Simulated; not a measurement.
# Nudged elastic band run: CH₁₀AlBOSi₂

Input file:

```yaml
crystal:
  periodic: [false, false, false]
  atoms:
    - { symbol: B, position_ang: [-0.109564, -3.20692, 0.662557] }
    - { symbol: Al, position_ang: [0.217857, -1.194529, 1.279277] }
    - { symbol: O, position_ang: [0.180397, -0.942112, 2.993037] }
    - { symbol: Si, position_ang: [0.589702, 0.737597, -0.223034] }
    - { symbol: C, position_ang: [0.787134, 0.227904, -2.075841] }
    - { symbol: Si, position_ang: [-1.162814, 2.323179, -0.041003] }
    - { symbol: H, position_ang: [-1.205835, -3.626086, 0.394841] }
    - { symbol: H, position_ang: [0.79227, -3.990523, 0.520122] }
    - { symbol: H, position_ang: [0.272532, -0.25447, 3.653648] }
    - { symbol: H, position_ang: [1.848628, 1.471695, 0.19789] }
    - { symbol: H, position_ang: [1.639548, -0.448601, -2.198145] }
    - { symbol: H, position_ang: [0.956643, 1.111498, -2.698962] }
    - { symbol: H, position_ang: [-0.113375, -0.280901, -2.435237] }
    - { symbol: H, position_ang: [-2.492839, 1.700258, -0.386283] }
    - { symbol: H, position_ang: [-1.266747, 2.853464, 1.366316] }
    - { symbol: H, position_ang: [-0.956437, 3.495947, -0.964983] }
basis:
  gaussian: { orbitals: "6-31G" }
hamiltonian:
  xc: pbe0
neb:
  order_check: false
  images: 5
  f_tol: 0.03
  max_iterations: 19
  final_atoms:
    - { symbol: B, position_ang: [-0.04497071, -1.99825494, 2.78159108] }
    - { symbol: Al, position_ang: [0.10687037, -1.5820164, 0.69775694] }
    - { symbol: O, position_ang: [-0.20936276, -2.93944787, -0.33554805] }
    - { symbol: Si, position_ang: [0.6118529, 0.63018104, -0.29357716] }
    - { symbol: C, position_ang: [0.92653798, 0.61244064, -2.19877128] }
    - { symbol: Si, position_ang: [-1.13884864, 2.1474597, 0.20496647] }
    - { symbol: H, position_ang: [0.89525667, -2.36274489, 3.43370906] }
    - { symbol: H, position_ang: [-1.07301166, -1.8558737, 3.38627637] }
    - { symbol: H, position_ang: [-0.25542436, -3.17512589, -1.26445609] }
    - { symbol: H, position_ang: [1.83722743, 1.20643567, 0.38686376] }
    - { symbol: H, position_ang: [1.77706443, -0.03301865, -2.43954211] }
    - { symbol: H, position_ang: [1.14544384, 1.62242087, -2.55862318] }
    - { symbol: H, position_ang: [0.04532859, 0.23811358, -2.72914227] }
    - { symbol: H, position_ang: [-2.44509953, 1.67267415, -0.38013801] }
    - { symbol: H, position_ang: [-1.33259098, 2.26857247, 1.69473403] }
    - { symbol: H, position_ang: [-0.86917356, 3.52558421, -0.34189957] }
  initial_path:
    images:
      - { positions_ang: [[-0.109564, -3.20692, 0.662557], [0.217857, -1.194529, 1.279277], [0.180397, -0.942112, 2.993037], [0.589702, 0.737597, -0.223034], [0.787134, 0.227904, -2.075841], [-1.162814, 2.323179, -0.041003], [-1.205835, -3.626086, 0.394841], [0.79227, -3.990523, 0.520122], [0.272532, -0.25447, 3.653648], [1.848628, 1.471695, 0.19789], [1.639548, -0.448601, -2.198145], [0.956643, 1.111498, -2.698962], [-0.113375, -0.280901, -2.435237], [-2.492839, 1.700258, -0.386283], [-1.266747, 2.853464, 1.366316], [-0.956437, 3.495947, -0.964983]] }
      - { positions_ang: [[-0.49212324, -2.85289671, 0.93394138], [0.31746079, -1.20509898, 1.17919732], [0.80974778, -1.31954064, 2.44387294], [0.58957021, 0.78479569, -0.18502899], [0.97004709, 0.37438788, -1.98626594], [-1.30790469, 2.06000462, -0.15934372], [-1.55953291, -2.92517961, 0.68349246], [0.10515686, -3.70609039, 1.01219795], [0.97696104, -0.76158839, 3.19179979], [1.64842474, 1.59782493, 0.36644632], [1.8814563, -0.18821023, -2.01066135], [1.08211866, 1.29282959, -2.5647534], [0.16637791, -0.20646135, -2.42651805], [-2.4433927, 1.304999, -0.64886713], [-1.59010546, 2.4504525, 1.21782825], [-1.17716237, 3.27717209, -1.00313785]] }
      - { positions_ang: [[-0.87468249, -2.49887341, 1.20532577], [0.41706457, -1.21566895, 1.07911765], [1.43909855, -1.69696929, 1.89470889], [0.58943841, 0.83199438, -0.14702399], [1.15296019, 0.52087175, -1.89669087], [-1.45299538, 1.79683023, -0.27768444], [-1.91323082, -2.22427322, 0.97214391], [-0.58195628, -3.42165778, 1.5042739], [1.68139008, -1.26870678, 2.72995158], [1.44822147, 1.72395485, 0.53500263], [2.1233646, 0.07218055, -1.8231777], [1.20759431, 1.47416119, -2.4305448], [0.44613082, -0.13202171, -2.4177991], [-2.39394639, 0.90974, -0.91145125], [-1.91346392, 2.047441, 1.0693405], [-1.39788774, 3.05839719, -1.04129269]] }
      - { positions_ang: [[-1.25724173, -2.14485012, 1.47671015], [0.51666836, -1.22623893, 0.97903797], [2.06844933, -2.07439793, 1.34554483], [0.58930662, 0.87919307, -0.10901898], [1.33587328, 0.66735563, -1.80711581], [-1.59808607, 1.53365585, -0.39602517], [-2.26692873, -1.52336683, 1.26079537], [-1.26906942, -3.13722518, 1.99634985], [2.38581912, -1.77582517, 2.26810338], [1.24801821, 1.85008478, 0.70355895], [2.3652729, 0.33257132, -1.63569404], [1.33306997, 1.65549278, -2.2963362], [0.72588373, -0.05758206, -2.40908015], [-2.34450009, 0.514481, -1.17403538], [-2.23682238, 1.6444295, 0.92085276], [-1.61861311, 2.83962228, -1.07944754]] }
      - { positions_ang: [[-0.85315139, -2.09598506, 1.91167046], [0.38006903, -1.34483142, 0.88527763], [1.30917863, -2.36274791, 0.78518054], [0.59682205, 0.79618906, -0.17053837], [1.19942818, 0.64905063, -1.93766763], [-1.44500692, 1.73825713, -0.19569462], [-1.21286693, -1.80315952, 1.98509993], [-1.20371683, -2.71010802, 2.45965869], [1.50540463, -2.24225874, 1.09058355], [1.44442128, 1.63553508, 0.59799389], [2.16920341, 0.210708, -1.9036434], [1.27052793, 1.64446881, -2.3837652], [0.49903202, 0.04098315, -2.51576752], [-2.37803324, 0.90054538, -0.90940292], [-1.93541192, 1.85247716, 1.17881318], [-1.36879993, 3.06827626, -0.83359822]] }
      - { positions_ang: [[-0.44906105, -2.04712, 2.34663077], [0.2434697, -1.46342391, 0.79151728], [0.54990793, -2.65109789, 0.22481625], [0.60433747, 0.71318505, -0.23205776], [1.06298308, 0.63074564, -2.06821945], [-1.29192778, 1.94285841, 0.00463593], [-0.15880513, -2.0829522, 2.7094045], [-1.13836425, -2.28299086, 2.92296753], [0.62499013, -2.70869232, -0.08693627], [1.64082436, 1.42098537, 0.49242883], [1.97313392, 0.08884468, -2.17159276], [1.20798588, 1.63344484, -2.47119419], [0.27218031, 0.13954837, -2.62245489], [-2.41156638, 1.28660977, -0.64477046], [-1.63400145, 2.06052481, 1.4367736], [-1.11898674, 3.29693023, -0.58774889]] }
      - { positions_ang: [[-0.04497071, -1.99825494, 2.78159108], [0.10687037, -1.5820164, 0.69775694], [-0.20936276, -2.93944787, -0.33554805], [0.6118529, 0.63018104, -0.29357716], [0.92653798, 0.61244064, -2.19877128], [-1.13884864, 2.1474597, 0.20496647], [0.89525667, -2.36274489, 3.43370906], [-1.07301166, -1.8558737, 3.38627637], [-0.25542436, -3.17512589, -1.26445609], [1.83722743, 1.20643567, 0.38686376], [1.77706443, -0.03301865, -2.43954211], [1.14544384, 1.62242087, -2.55862318], [0.04532859, 0.23811358, -2.72914227], [-2.44509953, 1.67267415, -0.38013801], [-1.33259098, 2.26857247, 1.69473403], [-0.86917356, 3.52558421, -0.34189957]] }
```

Command:

```bash
$ dft run input.yaml --threads 1 --pin off --max-ram 2048MiB --backend cpu --events-out ev --progress --plain --runs-dir out
```

Output, in part (warnings, iteration lines):

```
WARN: NEB end point (image 0): max|allowed force component| = 6.243e-2 eV/Å (the criterion of neb.relax_end_points is 1.000e-2). That is over neb.f_tol: it is no minimum, so the barrier can be far off. Relax it first
NEB end point (image 6): max|allowed force component| = 2.521e-2 eV/Å (the criterion of neb.relax_end_points is 1.000e-2)
NEB iter   1: max|band force component| = 6.507e2 eV/Å  barrier→ = 123.7511 eV  barrier← = 123.7483 eV  Δτ_max = 0.2000 Å  (183 SCF iters)
NEB iter   2: max|band force component| = 2.873e2 eV/Å  barrier→ = 60.7066 eV  barrier← = 60.7038 eV  Δτ_max = 0.1974 Å  (152 SCF iters)
NEB iter   3: max|band force component| = 1.561e2 eV/Å  barrier→ = 31.8801 eV  barrier← = 31.8773 eV  Δτ_max = 0.1981 Å  (155 SCF iters)
NEB iter   4: max|band force component| = 7.162e1 eV/Å  barrier→ = 13.7886 eV  barrier← = 13.7858 eV  Δτ_max = 0.1993 Å  (158 SCF iters)
NEB iter   5: max|band force component| = 3.459e1 eV/Å  barrier→ = 5.9619 eV  barrier← = 5.9591 eV  Δτ_max = 0.1946 Å  (151 SCF iters)
NEB iter   6: max|band force component| = 1.572e1 eV/Å  barrier→ = 2.8155 eV  barrier← = 2.8127 eV  Δτ_max = 0.2000 Å  (155 SCF iters)
NEB iter   7: max|band force component| = 8.530e0 eV/Å  barrier→ = 2.4920 eV  barrier← = 2.4892 eV  Δτ_max = 0.2000 Å  (149 SCF iters)
NEB iter   8: max|band force component| = 4.677e0 eV/Å  barrier→ = 3.3273 eV  barrier← = 3.3245 eV  Δτ_max = 0.2000 Å  (153 SCF iters)
NEB iter   9: max|band force component| = 2.377e0 eV/Å  barrier→ = 1.8746 eV  barrier← = 1.8718 eV  Δτ_max = 0.2000 Å  (150 SCF iters)
NEB iter  10: max|band force component| = 8.066e0 eV/Å  barrier→ = 1.2331 eV  barrier← = 1.2303 eV  Δτ_max = 0.1006 Å  (147 SCF iters)
NEB iter  11: max|band force component| = 1.228e0 eV/Å  barrier→ = 1.0281 eV  barrier← = 1.0253 eV  Δτ_max = 0.2000 Å  (149 SCF iters)
NEB iter  12: max|band force component| = 7.237e-1 eV/Å  barrier→ = 0.6413 eV  barrier← = 0.6385 eV  Δτ_max = 0.1957 Å  (151 SCF iters)
NEB iter  13: max|band force component| = 8.396e-1 eV/Å  barrier→ = 0.3586 eV  barrier← = 0.3558 eV  Δτ_max = 0.1003 Å  (149 SCF iters)
NEB iter  14: max|band force component| = 9.256e-1 eV/Å  barrier→ = 0.2517 eV  barrier← = 0.2489 eV  Δτ_max = 0.0499 Å  (150 SCF iters)
NEB iter  15: max|band force component| = 4.883e-1 eV/Å  barrier→ = 0.2219 eV  barrier← = 0.2192 eV  CI = image 4  Δτ_max = 0.0501 Å  (154 SCF iters)
NEB iter  16: max|band force component| = 2.105e-1 eV/Å  barrier→ = 0.1920 eV  barrier← = 0.1892 eV  CI = image 4  Δτ_max = 0.1000 Å  (146 SCF iters)
NEB iter  17: max|band force component| = 2.471e-1 eV/Å  barrier→ = 0.1682 eV  barrier← = 0.1654 eV  CI = image 4  Δτ_max = 0.1026 Å  (144 SCF iters)
NEB iter  18: max|band force component| = 4.439e-1 eV/Å  barrier→ = 0.1932 eV  barrier← = 0.1904 eV  CI = image 4  Δτ_max = 0.1001 Å  (145 SCF iters)
NEB iter  19: max|band force component| = 4.857e-1 eV/Å  barrier→ = 0.1785 eV  barrier← = 0.1757 eV  CI = image 4  Δτ_max = 0.1996 Å  (142 SCF iters)
Error: NEB band did not converge after 19 iterations: max|band force component| = 4.86e-1 eV/Å (threshold 3.0e-2); raise `neb.max_iterations` in a new run, which can start from the last band evaluated (`neb.initial_path`, with `crystal.atoms` and `neb.final_atoms` set to its first and last images), …
```

The run ended unconverged. The band didn't meet its force threshold, so its energies are provisional: the largest band force was still 0.49 eV/Å, and over the last iterations the top moved between 0.17 and 0.19 eV. Neighbouring images lie up to 2.7 Å apart, so the band is torn or far too coarse. The end points aren't both relaxed to the band's threshold either. Limits of this set-up: no polarisation functions.

Final band (atoms are numbered from 1 in the order of the input):

```json
{"image": "0", "path coordinate (Å)": "0.00", "energy (eV)": "0.000", "dihedral B1–Al2–Si4–Si6 (°)": "116"}
{"image": "1", "path coordinate (Å)": "2.70", "energy (eV)": "0.012", "dihedral B1–Al2–Si4–Si6 (°)": "75"}
{"image": "2", "path coordinate (Å)": "5.40", "energy (eV)": "0.055", "dihedral B1–Al2–Si4–Si6 (°)": "38"}
{"image": "3", "path coordinate (Å)": "8.10", "energy (eV)": "0.126", "dihedral B1–Al2–Si4–Si6 (°)": "5"}
{"image": "4", "path coordinate (Å)": "10.80", "energy (eV)": "0.178", "dihedral B1–Al2–Si4–Si6 (°)": "-26"}
{"image": "5", "path coordinate (Å)": "13.45", "energy (eV)": "0.062", "dihedral B1–Al2–Si4–Si6 (°)": "-31"}
{"image": "6", "path coordinate (Å)": "16.09", "energy (eV)": "0.003", "dihedral B1–Al2–Si4–Si6 (°)": "-65"}
```

Run time: 20 min on 1 thread of Arm Neoverse N1 (shared host), peak memory 0.24 GiB.
